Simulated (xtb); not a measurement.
xtb input:

```bash
xtb mol.xyz --gfn 2 --sp --chrg 1 --uhf 0
```
mol.xyz:
```
5

Cd    -0.25348114    -0.15121435    -0.20638745
C      1.29567546     0.77293611     1.05495482
H      1.75467220    -0.08341125     1.53686241
H      0.71897939     1.41798297     1.70885077
H      1.91939039     1.28610057     0.33115536
```

Task: Predict the final energy.

Result: -3.75955 Eh (GFN2-xTB).
